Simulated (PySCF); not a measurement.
Job file and geometry (Å, from PBE0-D3(BJ)/def2-SVP) of an NMR shielding run on SMILES C[Te](C)->[Ga]([F])([F])[F], C₂H₆F₃GaTe, PySCF, GIAO PBE0/pcSseg-1 Ga:pcSseg-2 Te:def2-TZVP NMR shielding, core potentials past Kr, else non-relativistic, gas phase; density fitting, a coarse starting grid and PySCF grid level 2 are the driver's defaults:

```
$ OMP_NUM_THREADS=1 python probes_run.py task.json out

{"job": {"kind": "nmr", "xc": "PBE0", "basis": {"default": "pcSseg-1", "Ga": "pcSseg-2", "Te": "def2-TZVP"}}, "charge": 0, "multiplicity": 1}
Ga     0.457252     0.809566    -1.786408
Te     0.705093     0.793283     0.895569
C      1.089713    -1.318588     0.909989
C     -1.434237     0.593244     0.939788
H      0.551816    -1.735400     0.048870
H      0.745576    -1.739138     1.862459
H      2.172492    -1.459307     0.798018
H     -1.685025    -0.218429     0.245061
H     -1.766600     0.386310     1.963613
H     -1.843198     1.540769     0.566558
F      2.030849     0.899008    -2.552198
F     -0.643655     2.167383    -1.995631
F     -0.349436    -0.770822    -1.873468
```

Q: What does the program print?

A: 
```
coarse grid: 56536 points
cycle   1  E = -2569.6246399696  dE = -4.022e+01  |g| = 3.550e+00  |ddm| = 2.829e+01
cycle   2  E = -2567.4873438133  dE =  2.137e+00  |g| = 4.596e+00  |ddm| = 1.368e+01
cycle   3  E = -2571.6968293039  dE = -4.209e+00  |g| = 6.026e-01  |ddm| = 1.114e+01
cycle   4  E = -2571.7228477185  dE = -2.602e-02  |g| = 5.471e-01  |ddm| = 9.329e-01
cycle   5  E = -2571.7782358539  dE = -5.539e-02  |g| = 8.649e-02  |ddm| = 3.874e-01
cycle   6  E = -2571.7797291719  dE = -1.493e-03  |g| = 2.819e-02  |ddm| = 8.949e-02
cycle   7  E = -2571.7798714171  dE = -1.422e-04  |g| = 9.149e-03  |ddm| = 2.877e-02
cycle   8  E = -2571.7798822957  dE = -1.088e-05  |g| = 2.562e-03  |ddm| = 7.473e-03
cycle   9  E = -2571.7798834989  dE = -1.203e-06  |g| = 6.789e-04  |ddm| = 2.182e-03
final grid: 116800 points
cycle  10  E = -2571.7798552312  dE = -1.506e-07  |g| = 1.025e-03  |ddm| = 1.888e-03
cycle  11  E = -2571.7798550261  dE =  2.051e-07  |g| = 1.582e-03  |ddm| = 1.409e-03
cycle  12  E = -2571.7798553819  dE = -3.558e-07  |g| = 1.143e-04  |ddm| = 8.264e-04
cycle  13  E = -2571.7798553838  dE = -1.888e-09  |g| = 1.711e-05  |ddm| = 7.397e-05
cycle  14  E = -2571.7798553839  dE = -3.683e-11  |g| = 9.490e-06  |ddm| = 1.601e-05
converged SCF energy = -2571.7798553839

GIAO shielding tensors (ppm)
atom      isotropic    diamagn.    paramagn.     s11        s22        s33       span
  0 Ga    1614.866    2642.428   -1027.562   1484.643   1644.771   1715.184    230.541
  1 Te         nan         nan         nan        nan        nan        nan        nan
  2 C      176.138     249.468     -73.329    158.528    179.330    190.557     32.030
  3 C      175.104     250.122     -75.018    158.155    177.551    189.606     31.452
  4 H       28.114      30.586      -2.472     19.499     29.518     35.324     15.825
  5 H       29.590      28.894       0.696     22.926     26.301     39.542     16.616
  6 H       29.765      28.492       1.274     23.681     25.738     39.878     16.196
  7 H       28.736      31.283      -2.547     21.729     28.623     35.857     14.128
  8 H       29.412      28.720       0.691     22.564     26.086     39.585     17.021
  9 H       29.258      29.105       0.153     22.506     26.859     38.409     15.903
 10 F      360.634     470.752    -110.118    313.055    332.561    436.287    123.232
 11 F      359.734     471.205    -111.471    307.806    339.198    432.199    124.393
 12 F      377.266     471.788     -94.521    347.330    359.145    425.324     77.993
```

Q: Turn these shieldings into chemical shifts. References, each an isolated molecule treated in the same way: ⁷¹Ga (1817.03 ppm) against [Ga(H2O)6]3+; ¹³C (184.41 ppm), ¹H (31.27 ppm) vs TMS; ¹⁹F (177.25 ppm) against CFCl3.

A: Averaging equivalent atoms: Ga 0: 202; C 2/3: 8.8; H 4/5/6/7/8/9: 2.12; F 10/11/12: -188.6 ppm. No reference was computed at this level for Te. Unscaled 19F shifts against computed CFCl3 carry errors that often reach 10 to 50 ppm.

Te is described by an effective core potential, so it has no shielding of its own here; spin–orbit effects on the atoms bonded to it, which can be large, are absent, and the values of these neighbours are rough. Relativistic effects, spin–orbit coupling among them, are left out; they matter for Ga and for the light atoms bonded to it. The averaged H atoms aren't alike in the static structure (σ from 28 to 30 ppm); the average presumes fast exchange among these sites.

Size and cost of the density-fitted run: 228 basis functions, 2.2 min wall time on 1 thread of an Intel Xeon, shared host; peak memory 1.4 GiB.
